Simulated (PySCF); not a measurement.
C₉H₅N₃S₂, SMILES c1(-c2cccc3nsnc32)nccs1. Heavy atoms are numbered as in [cH:1]1[cH:2][c:3](-[c:4]2[n:5][cH:6][cH:7][s:8]2)[c:9]2[n:10][s:11][n:12][c:13]2[cH:14]1. Hydrogens are named by the atom that carries them.

Geometry optimised at B3LYP-D3(BJ)/def2-SVP. This is a generated structure with no PubChem entry under its InChIKey; it may be hypothetical. The values are those of a single conformer.

All values below come from PBE/def2-SVP (PySCF).

ESP charges are fitted to the potential on shells at 1.4 to 2.0 van der Waals radii. Atomic charges (e), one atom of each kind:

| atom | IAO | ESP fit | Löwdin | meta-Löwdin |
|---|---|---|---|---|
| C1 (CH) | -0.13 | -0.15 | -0.02 | -0.10 |
| C2 (CH) | -0.13 | 0.16 | 0.01 | -0.09 |
| C3 | -0.02 | … | -0.05 | -0.01 |
| C4 | -0.02 | … | -0.15 | 0.00 |
| N5 | -0.27 | -0.37 | -0.09 | -0.25 |
| C6 (CH) | -0.06 | … | -0.04 | -0.04 |
| C7 (CH) | -0.33 | -0.27 | -0.21 | -0.26 |
| S8 | 0.35 | … | 0.45 | 0.27 |
| C9 | 0.06 | 0.45 | -0.06 | 0.06 |
| N10 | -0.44 | -0.41 | -0.28 | -0.39 |
| S11 | 0.69 | … | 0.60 | 0.59 |
| N12 | -0.43 | -0.45 | -0.26 | -0.37 |
| C13 | 0.07 | … | -0.06 | 0.07 |
| C14 (CH) | -0.15 | -0.37 | -0.02 | -0.11 |
| H on C1 | 0.15 | 0.14 | 0.04 | 0.12 |
| H on C2 | 0.17 | … | 0.04 | 0.13 |
| H on C6 | 0.16 | 0.13 | 0.03 | 0.12 |
| H on C7 | 0.17 | … | 0.03 | 0.13 |
| H on C14 | 0.16 | … | 0.04 | 0.12 |

Q: Complete the blanks. (Estimate from the structure and the level; the computed values follow.)

A: 
- C3, ESP fit: -0.59
- C4, ESP fit: 0.53
- C6 (CH), ESP fit: -0.01
- S8, ESP fit: 0.00
- S11, ESP fit: 0.35
- C13, ESP fit: 0.42
- H on C2, ESP fit: 0.05
- H on C7, ESP fit: 0.20
- H on C14, ESP fit: 0.20

Q: Give the Mayer and Wiberg (Löwdin basis) orders of the bonds. (Estimate from the structure and the level; the computed values follow.)

A: 
| bond | Mayer | Wiberg |
|---|---|---|
| C1–C2 | 1.19 | 1.33 |
| C2–C3 | 1.49 | 1.50 |
| C3–C4 | 1.06 | 1.14 |
| C4–N5 | 1.70 | 1.69 |
| N5–C6 | 1.36 | 1.45 |
| C6–C7 | 1.50 | 1.63 |
| C4–S8 | 1.12 | 1.27 |
| C7–S8 | 1.17 | 1.34 |
| C3–C9 | 1.19 | 1.20 |
| C9–N10 | 1.49 | 1.63 |
| N10–S11 | 1.23 | 1.43 |
| S11–N12 | 1.26 | 1.45 |
| C9–C13 | 1.12 | 1.16 |
| N12–C13 | 1.47 | 1.62 |
| C1–C14 | 1.45 | 1.59 |
| C13–C14 | 1.22 | 1.26 |
